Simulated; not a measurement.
The numbers below are computed, except where a source is named.
Problem. Coherent X-ray form factor from a spherical all-electron density. Level of theory: non-relativistic Kohn-Sham, exchange-only LDA, spin-polarised, spherical densities, point nucleus (a radial shooting solver on a logarithmic mesh with Libxc functionals).

| sin(theta)/lambda (1/angstrom) | f0 (electrons) |
|---|---|
| 0.05 | 100.283 |
| 0.1 | 96.510 |
| 0.15 | 92.099 |
| 0.2 | 87.327 |
| 0.25 | 82.373 |
| 0.3 | 77.499 |
| 0.4 | 68.656 |
| 0.5 | 61.258 |
| 0.6 | 55.094 |
| 0.8 | 45.571 |
| 1 | 38.832 |
| 1.25 | 32.719 |
| 1.5 | 27.750 |
| 2 | 19.775 |

The species is in the configuration that NIST lists as its ground one. Which atom or ion scatters so?

Solution. Neutral nobelium, [Rn] 5f14 7s2. Extrapolating in s^2 from the first two rows gives f0(0) = 101.5, near the electron count 102; among species with that count, the fall with angle is slower the higher Z, and the table is that of Z = 102; from so few rows the species is fixed only to a neighbour or two.

Timing: the calculation behind this took 0.49 s (wall time) on one thread (processor not recorded).
